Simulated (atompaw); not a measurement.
## Building the PAW (atompaw) potential for bromine (Br) (PBE, scalar-relativistic).

```
Element                 : bromine
Generator               : atompaw 4.2.0.5
Type                    : PAW
Functional              : PBE
Relativity              : scalar-relativistic
Frozen core             : [Ar]
Valence charge          : 17
Reference configuration : 3d10 4s2 4p4 (charge +1)
Partial waves           : 4s (bound): rc 1.20 bohr; 4s channel at -0.55 Ry: rc 1.65 bohr; 4p (bound): rc 1.65 bohr; 4p channel at -0.65 Ry: rc 1.65 bohr; 3d (bound): rc 0.95 bohr; 3d channel at -3.95 Ry: rc 0.95 bohr
Local potential         : troulliermartins scheme with l = 3 at 0 Ry, radius 1.35 bohr
Core correction         : smooth core density matched at 1.00 bohr
Augmentation charge     : besselshape compensation charge, radius 1.40 bohr; PAW radius 1.65 bohr; waves and projectors: custom polynom vanderbiltortho
```

Question: Does this generation succeed?

Answer: No. atompaw 4.2.0.5 stopped with "atompaw: The overlap operator has at least one negative eigenvalue!": the overlap operator built from these waves and projectors is not positive definite.

Timing: the atompaw run behind this lasted 3.7 s of wall time on one thread (processor not recorded).
